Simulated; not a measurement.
Gas-phase electronic energies from the program, PBE0-D4/def2-TZVP geometries. CCSD(T)/CBS is the MP2 limit (def2-TZVPP, def2-QZVPP) plus CCSD(T) − MP2 in def2-TZVPP, frozen cores. Functionals use def2-TZVPP. Each species was taken in one conformer, which may not be the lowest.

`NC1=C(CCl)[SiH2]1` + `C[O][AlH2]` → `[AlH2][O]CCCl` + `NC1=C[SiH2]1`  (formal exchange of groups at a C–C bond)

| species | ωB97X-V energy (Eh) |
| --- | --- |
| `NC1=C(CCl)[SiH2]1` | -922.24084 |
| `C[O][AlH2]` | -358.76681 |
| `[AlH2][O]CCCl` | -857.63595 |
| `NC1=C[SiH2]1` | -423.37072 |

Task: Work out ΔE.

Result: ΔE = (-857.63595) + (-423.37072) − (-922.24084) − (-358.76681) = 0.00098 Eh = +0.6 kcal/mol. CCSD(T)/CBS gives +0.6 kcal/mol.

Largest T1 diagnostic among the species: 0.013.

The D4 term adds +1.2 kcal/mol with B3LYP and +0.7 kcal/mol with PBE0; it sums over pairs of atoms, weighted by their polarisabilities, and B3LYP, whose exchange is more repulsive, gets the larger term. In def2-TZVPP, CCSD(T) changes the Hartree–Fock value by +1.4 kcal/mol (the triples alone add +0.4 kcal/mol) and MP2 changes it by +2.3 kcal/mol.

B3LYP here is the variant with VWN-RPA as its local correlation; programs differ in this.

Wall-clock times of runs on species here (8 to 12 atoms): PBE0-D4/def2-TZVPP single point (4 runs), 0.9 to 4.4 s each; PBE0-D4/def2-TZVP vibrational analysis (3 runs), 27 s to 3.1 min each. They ran on 2 to 4 threads of various AMD EPYC and Arm Neoverse processors. The hosts were shared with other jobs. The program was a development build.
